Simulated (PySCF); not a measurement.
# W(NEt)F4: computed shieldings and shifts

W(NEt)F4, C2H5F4NW, point group C1.

Geometry (Å), atoms numbered from 1 in this order:
```xyz
13

W     0.5047    0.0183   -1.9048
N     0.4831   -0.0170   -0.2030
C     0.3975   -0.0486    1.2170
C    -1.0437    0.0015    1.6991
H     0.8991   -0.9669    1.5683
H     0.9758    0.8044    1.6126
H    -1.0703   -0.0294    2.7980
H    -1.5363    0.9259    1.3648
H    -1.6152   -0.8547    1.3130
F     2.3232    0.0312   -2.3406
F     0.5049    1.8436   -2.3173
F    -1.3027    0.0266   -2.3873
F     0.5106   -1.7870   -2.3975
```

GIAO calculations in PySCF 2.14.0 with density-fitted response routines on the PBE0-D3(BJ)/def2-SVP structure: isolated species, scalar relativity only through the core potential, equivalent atoms averaged; basis pcSseg-1 (def2-TZVP on W).

Task: Give the isotropic shieldings (ppm) with KT2, PBE0.

Result: 
```csv
atoms,environment,KT2,PBE0
F10/F11/F12/F13,fluorine bonded to W,19.4,58.4
N2,"nitrogen bonded to C, W",-88.0,-120.4
C3,"carbon bonded to C, N, 2 H",121.1,123.2
C4,"carbon bonded to C, 3 H",165.7,167.5
H5/H6,"hydrogen on a carbon bonded to C, N",27.28,27.59
H7/H8/H9,hydrogen on a carbon bonded to C,29.78,29.86
HOMO–LUMO gap (eV),–,3.73,6.06
```

Task: And the chemical shifts, against references computed in the same way?

Result: 
```csv
atoms,"nucleus, reference",KT2,PBE0
F10/F11/F12/F13,"19F, CFCl3",119.2,118.8
N2,"15N, NH3",352.3,386.1
C3,"13C, TMS",62.1,61.2
C4,"13C, TMS",17.6,16.9
H5/H6,"1H, TMS",3.90,3.68
H7/H8/H9,"1H, TMS",1.40,1.41
```

Task: Which part of the shielding of F10/F11/F12/F13 depends on the functional?

Result: Diamagnetic: KT2 474, PBE0 472 ppm; paramagnetic: KT2 -454, PBE0 -414 ppm. The diamagnetic part, set mainly by inner electrons, hardly moves; the paramagnetic part goes with low-lying magnetically allowed excitations and carries the spread.

W is described by an effective core potential, so it has no shielding of its own here; spin–orbit effects on the atoms bonded to it, which can be large, are absent, and the values of these neighbours are rough. Unscaled 19F shifts against computed CFCl3 carry errors that often reach 10 to 50 ppm. Experimental scales use liquid or dissolved standards, which lie at an offset from isolated NH3 (liquid NH3: subtract about 20 ppm). Unscaled 15N shifts of sp2 nitrogen come out 20 to 40 ppm too high even then.

Wall-clock times with 13 atoms in the input: KT2/pcSseg-1 W:def2-TZVP NMR shielding, 41 s; PBE0/pcSseg-1 W:def2-TZVP NMR shielding, 44 s. They ran on one thread of Arm Neoverse V1. Each time covers all that its run computed. The hosts were shared with other jobs.
